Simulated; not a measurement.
Reactions of C$_{2}$H$_{5}$ClOSi (`C[Si]1(Cl)CO1`).

Gas-phase electronic energies from the program, PBE0-D4/def2-TZVP geometries. CCSD(T)/CBS is the MP2 limit (def2-TZVPP, def2-QZVPP) plus CCSD(T) − MP2 in def2-TZVPP, frozen cores. This one scheme is used for every species, atoms too. DFT in def2-TZVPP. No spin–orbit coupling; open shells (•) take unrestricted orbitals. Spin–orbit coupling would lower the free atoms: a little for C, Cl, O, Si. For Ge outer-core shells are correlated without core-valence functions, so the limit isn't a true one: a few kJ/mol of doubt a bond, and 10 to 20 or more in all where bonds break to atoms. Scalar relativity is left out up to krypton. Each species was taken in one conformer, which may not be the lowest.

```json
{"reaction": "`C[Si]1(Cl)CO1` + H₂ → `C[SiH]1CO1` + HCl", "CCSD(T)/CBS(def2) (kcal/mol)": "21.2"}
{"reaction": "`C[Si]1(Cl)CO1` + `O[SiH3]` → `[SiH3]O[Si]1(Cl)CO1` + CH₄", "CCSD(T)/CBS(def2) (kcal/mol)": "?"}
{"reaction": "`C[Si]1(Cl)CO1` → `O[SiH2]/C=C/Cl`", "CCSD(T)/CBS(def2) (kcal/mol)": "17.3"}
{"reaction": "`C[Si]1(Cl)CO1` → `Cl[SiH]1CCO1`", "CCSD(T)/CBS(def2) (kcal/mol)": "-11.4"}
{"reaction": "`C[Si]1(Cl)CO1` → 2 C• + Cl• + 5 H• + O• + Si•", "CCSD(T)/CBS(def2) (kcal/mol)": "912.6"}
{"reaction": "`C[Si]1(Cl)CO1` + CH₃OH → `CO[Si]1(Cl)CO1` + CH₄", "CCSD(T)/CBS(def2) (kcal/mol)": "?"}
{"reaction": "`C[Si]1(Cl)CO1` + `[OH][GeH3]` → `C[O][GeH3]` + `Cl[SiH]1CO1`", "CCSD(T)/CBS(def2) (kcal/mol)": "26.8"}
```

Q: Fill in the missing values. (Best estimate.)

A: The calculation gave: `C[Si]1(Cl)CO1` + `O[SiH3]` → `[SiH3]O[Si]1(Cl)CO1` + CH₄: -27.8 kcal/mol; `C[Si]1(Cl)CO1` + CH₃OH → `CO[Si]1(Cl)CO1` + CH₄: -23.7 kcal/mol.

Largest T1 diagnostic: 0.013, for `C[SiH]1CO1`.

Wall times of runs on species here (2 to 11 atoms): PBE0-D4/def2-TZVPP single point (14 runs), 0.05 to 4.8 s each; PBE0-D4/def2-TZVP relaxation (14 runs), 0.15 s to 1.9 min each; MP2/def2-QZVPP single point (9 runs), 4.3 to 35 s each; CCSD(T)/def2-TZVPP single point (14 runs), 0.1 s to 6.2 min each. They ran on 2 to 4 threads of various Arm Neoverse and Intel Xeon processors (where recorded). Some hosts were shared with other jobs. The program was a development build.
